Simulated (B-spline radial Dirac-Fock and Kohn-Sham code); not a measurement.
**Compton profile of Rn⁴⁺**

System: Rn⁴⁺, [Xe] 4f14 5d10 6s2 6p2.

Model: the impulse approximation on relativistic Hartree-Fock (Dirac-Fock) wave functions, averaged over the configuration. Program: an atomic code on a B-spline grid. pz is in atomic units of momentum; subshell profiles are per electron, for a selection of subshells; open shells are spread over both j values by their weights.

```tsv
pz	J total	J 1s1/2	J 3d3/2	J 4f7/2	J 6p3/2
0	8.877	0.00824	0.0266	0.0550	0.496
0.1	8.846	0.00824	0.0266	0.0550	0.496
0.2	8.751	0.00824	0.0266	0.0550	0.494
0.3	8.598	0.00824	0.0266	0.0550	0.487
0.4	8.394	0.00823	0.0266	0.0550	0.470
0.5	8.150	0.00823	0.0266	0.0550	0.441
0.6	7.881	0.00823	0.0266	0.0550	0.400
0.8	7.326	0.00823	0.0266	0.0550	0.292
1	6.829	0.00823	0.0266	0.0550	0.182
1.2	6.424	0.00823	0.0266	0.0550	0.0994
1.4	6.087	0.00823	0.0266	0.0550	0.0524
1.6	5.777	0.00823	0.0266	0.0550	0.0320
1.8	5.463	0.00823	0.0266	0.0550	0.0262
2	5.137	0.00822	0.0266	0.0550	0.0255
2.5	4.319	0.00822	0.0266	0.0549	0.0223
3	3.640	0.00821	0.0266	0.0545	0.0138
4	2.837	0.00819	0.0266	0.0527	0.00333
5	2.405	0.00817	0.0265	0.0488	0.00200
7	1.704	0.00811	0.0260	0.0364	0.00133
10	0.9807	0.00797	0.0239	0.0182	0.000238
15	0.4834	0.00766	0.0170	0.00440	0.000154
20	0.2741	0.00725	0.00971	0.00102	4.68e-05
30	0.1083	0.00625	0.00238	6.78e-05	1.22e-05
40	0.05132	0.00516	0.000557	6.59e-06	9.43e-06
60	0.01664	0.00322	4.26e-05	< 1e-6	2.30e-06
100	0.003742	0.00114	< 1e-6	< 1e-6	< 1e-6
```

J(0) = 8.877. The 6s1/2 subshell gives the largest part, 15 %.

Mean momentum ⟨p⟩ by subshell (a.u.): 1s1/2 98.3, 2s1/2 35.0, 2p1/2 45.7, 2p3/2 38.2, 3s1/2 17.5, 3p1/2 20.9, 3p3/2 18.6, 3d3/2 22.4, 3d5/2 21.7, 4s1/2 9.24, 4p1/2 10.4, 4p3/2 9.46, 4d3/2 10.6, 4d5/2 10.3, 4f5/2 11.0, 4f7/2 10.9, 5s1/2 4.31, 5p1/2 4.60, 5p3/2 4.16, 5d3/2 4.09, 5d5/2 3.95, 6s1/2 1.79, 6p1/2 1.81, 6p3/2 1.65.

Values without a named source are computed, but for edge energies of neutral atoms, which are taken from tables.
